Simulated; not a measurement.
Species: Bk81+. Configuration: [Ne] 3s2 3p4 (the NIST ground configuration).

Calculated with a radial shooting solver on a logarithmic mesh with Libxc functionals: Dirac Kohn-Sham, PBE, spin-unpolarised, spherical densities, point nucleus; open shells are shared between the two j in proportion to 2j + 1.

Energy parts (hartree):
| part | energy |
|---|---|
| total | -23431.4440 |
| kinetic | 31570.0226 |
| electron-nucleus | -56628.1773 |
| Hartree | 1873.9977 |
| exchange-correlation | -247.2871 |

Orbitals (lengths in bohr, moments of r in powers of bohr; r(90%) holds 90 % of the orbital's charge):
orbital     occ.  eigenvalue (hartree)      <r>  r(90%)
1s1/2          2             -5136.539  0.01257  0.0234
2s1/2          2             -1199.310  0.05147  0.0817
2p1/2          2             -1170.588  0.04136  0.0704
2p3/2          4             -983.2051  0.05201  0.0844
3s1/2          2             -476.9422   0.1276   0.188
3p1/2    1.33333             -466.3824   0.1186   0.179
3p3/2    2.66667             -415.6210   0.1348   0.201

The highest occupied level is 3p3/2 at -11309.6 eV. For comparison, the ionisation energy in NIST's Atomic Spectra Database is 11380 eV (theoretical). In exact Kohn-Sham theory the highest level is minus the ionisation energy, but local and semilocal functionals leave it too shallow, through self-interaction and a potential that decays too fast; potentials with the right tail come closer. Summed over all electrons, <r^2> = 0.1402 bohr^2, which gives a Langevin (diamagnetic) susceptibility term of -0.111 x 10^-6 cm^3/mol. The density falls to 0.001 e/bohr^3 at r = 0.43 bohr.

Beside tabulated values, note that spin-unpolarised runs miss the spin-polarisation part of the exchange energy of open shells.

The calculation behind this needed 0.05 s of wall time on one thread (processor not recorded).
